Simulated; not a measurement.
A set of 12 reactions (ligand exchange), with CCSD(T)/CBS values in kJ/mol:

```csv
reaction,ΔE
`[SiH3]C[O][AlH][SiH3]` + `B[SiH](O)[SiH3]` → `B[SiH]([SiH3])O[SiH3]` + `[AlH2][O]C[SiH3]`,-96.7
`B[SiH2]O` + H–F → `B[SiH2]F` + H₂O,-46.0
`O/[C]([AlH2])=C\Cl` + `OC[SiH](F)F` → `F[SiH](F)C[O][AlH2]` + `O/C=C\Cl`,-127.4
`C[S][Mg][SH]` + HCl → `[SH][Mg][Cl]` + CH₃SH,-84.3
`N[Si](N)(O)Br` + HCl → `N[Si](N)(O)Cl` + HBr,-3.5
`CBF` + `CCO` → `CBOCC` + H–F,-6.2
`OC[SiH2][SeH]` + `O[SiH3]` → `OC[SiH2]O[SiH3]` + H₂Se,-51.2
`[SiH3][CH2][AlH][TeH]` + `N[SiH2][SeH]` → `[SiH3]N[SiH2][SeH]` + `[CH3][AlH][TeH]`,-42.5
`F[Si](Cl)(Cl)Cl` + `S[SiH2]Cl` → `F[Si](Cl)(Cl)S[SiH2]Cl` + HCl,28.1
`[Cl][GeH3]` + `OC(O)O` → `OC(O)[O][GeH3]` + HCl,41.6
`[AlH2][CH]1O[SiH2][SiH2]1` + `[SiH3]S` → `[AlH2][S][SiH3]` + `C1O[SiH2][SiH2]1`,-130.6
`F[SiH2]N[SiH2][SiH3]` + `C[SiH2]N` → `C[SiH2]N[SiH2]F` + `N[SiH2][SiH3]`,-2.6
```

Gas-phase electronic energies from the program, PBE0-D4/def2-TZVP geometries. CBS: MP2 limit from def2 TZ/QZ plus the TZ coupled-cluster correction, frozen cores. This one scheme is used for every species. Double bonds are as drawn, so ΔE can hold a change between cis and trans. Functionals use def2-TZVPP. B3LYP here is the variant with VWN-RPA as its local correlation; programs differ in this. def2 core potentials past Kr. For Br, Ge, Mg, Se, Te outer-core shells are correlated without core-valence functions, which leaves a few kJ/mol of doubt a bond. Scalar relativity is left out up to krypton. Each species was taken in one conformer, which may not be the lowest.

Q: Give the mean, mean absolute and largest difference (level minus CCSD(T)/CBS, kJ/mol) for: PBE-D4, r2SCAN-D4, B3LYP-D4, B2PLYP, PBE0, B3LYP, HF/def2-TZVPP, SCS-MP2/def2-TZVPP, CCSD/def2-TZVPP, CCSD(T)/def2-TZVPP, MP2/def2-QZVPP, SCS-MP2/def2-QZVPP, MP2/CBS(def2), CCSD/CBS(def2). (An estimate is asked.)

A: Computed: 
| level | mean | mean absolute | largest |
| --- | --- | --- | --- |
| PBE-D4 | 6.6 | 7.4 | 28.4 |
| r2SCAN-D4 | 1.7 | 2.8 | 8.2 |
| B3LYP-D4 | -0.7 | 2.8 | -6.2 |
| B2PLYP | -0.4 | 3.8 | 8.6 |
| PBE0 | 5.5 | 6.1 | 19.4 |
| B3LYP | 1.2 | 4.9 | 13.9 |
| HF/def2-TZVPP | -5.2 | 14.0 | -29.4 |
| SCS-MP2/def2-TZVPP | -2.5 | 3.7 | -13.8 |
| CCSD/def2-TZVPP | -1.1 | 2.8 | -7.0 |
| CCSD(T)/def2-TZVPP | -0.2 | 1.7 | -4.5 |
| MP2/def2-QZVPP | -1.4 | 2.1 | -10.2 |
| SCS-MP2/def2-QZVPP | -2.6 | 3.5 | -15.0 |
| MP2/CBS(def2) | -1.1 | 2.5 | -9.5 |
| CCSD/CBS(def2) | -0.8 | 2.2 | -4.1 |

The largest T1 diagnostic in the set is 0.014, for `[SiH3]C[O][AlH][SiH3]` (customary mark 0.02).

CCSD(T)/CBS is a level of theory with its own doubt, and the functionals carry their triple-zeta basis error, so these figures describe this set and don't rank the functionals.

Wall-clock times of runs on species here (2 to 14 atoms): PBE-D4/def2-TZVPP single point (44 runs), 0.2 to 9 s each on 2 to 4 threads, plus one NVIDIA H100 GPU for one of the runs; r2SCAN-D4/def2-TZVPP single point (44 runs), 0.45 to 12 s each on 2 to 4 threads, plus one NVIDIA H100 GPU for one of the runs; MP2/def2-QZVPP single point (35 runs), 2.6 to 46 s each on 2 to 4 threads, plus one NVIDIA H100 GPU for one of the runs; PBE0-D4/def2-TZVP vibrational analysis (29 runs), 0.8 s to 5 min each on 2 to 4 threads. They ran on various AMD EPYC, Arm Neoverse and Intel Xeon processors (where recorded). Some hosts and some GPUs were shared with other jobs. The program was a development build.
